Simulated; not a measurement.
The gradient vanishes at this geometry of B2H8Si2.

```xyz
12

B     -0.6174     1.8507    -0.2404
Si     1.7669    -0.1047     0.5008
Si    -1.3177    -1.2425    -0.3260
B     -0.1175     0.3505    -0.0459
H     -0.4838     2.4446    -1.2845
H     -1.1550     2.4710     0.6467
H      1.8268    -1.3337     1.3560
H      2.5199     0.9893     1.1897
H      2.4611    -0.4096    -0.7962
H     -1.7962    -1.5877     1.0556
H     -0.5723    -2.4253    -0.8651
H     -2.5150    -1.0025    -1.1905
```
Charge 0, spin multiplicity 1.

Question: Is this stationary point a minimum or a saddle point for PBE/def2-TZVP, restricted as run? Give the evidence from the Hessian.

Answer: Minimum. Modes (cm⁻¹): 43, 87, 102, 107, 171, 334 (the lowest ones). Another start of this set ends 0.95 eV lower at this level (bonds 1 B–B, 5 B–H, 3 B–Si, 4 H–Si, 1 Si–Si; C1).
